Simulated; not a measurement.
`C=N[BH][AlH][NH2]` + `N=C[SiH3]` → `N=[CH][AlH][NH2]` + `C=NB[SiH3]`  (redistribution)

Program: an electronic-structure code. Geometries: PBE0-D4/def2-TZVP. ΔE: electronic, gas phase. CCSD(T)/CBS adds triple-zeta CCSD(T) − MP2 to the extrapolated MP2 energy (def2 sets, frozen cores). Functionals use def2-TZVPP. Each species was taken in one conformer, which may not be the lowest.

```tsv
level	ΔE (kJ/mol)	difference from CCSD(T)/CBS
LDA (SPW92)	-8.3	5.5
BHLYP-D4	-15.2	-1.4
ωB97X-V	-15.4	-1.6
ωB97M-V	-15.2	-1.4
PBE	-10.5	3.3
r2SCAN	-11.8	2.0
r2SCANh	-12.7	1.1
r2SCAN0	-13.8	0.0
MP2/def2-QZVPP	-14.5	-0.7
HF/CBS(def2)	-18.1	-4.3
CCSD(T)/CBS	-13.8	0
```

Largest T1 diagnostic among the species: 0.017.

From BLYP to BHLYP (50 % exact exchange), in def2-TZVPP and without D4, ΔE moves by −3.2 kJ/mol. Leaving LDA and LC-ωPBE aside and taking each functional with its dispersion term where it has one, the values, not all of them listed here, spread over 8.8 kJ/mol, from B97M-V to revPBE-D4. In def2-TZVPP, CCSD(T) changes the Hartree–Fock value by +3.8 kJ/mol (the triples alone add +1.1 kJ/mol) and MP2 changes it by +3.4 kJ/mol.

CCSD(T)/CBS has its own doubt, a few kJ/mol and more with outer-core shells, so smaller differences from it don't rank the levels.

Wall times of runs on species here (8 to 11 atoms): revPBE-D4/def2-TZVPP single point (4 runs), 1.2 to 4.2 s each; PBE0-D4/def2-TZVP vibrational analysis (4 runs), 52 s to 3.7 min each. They ran on 2 to 4 threads of Arm Neoverse V2 or Intel Xeon Platinum 8259CL (where recorded). Some hosts were shared, and the program was a development build.
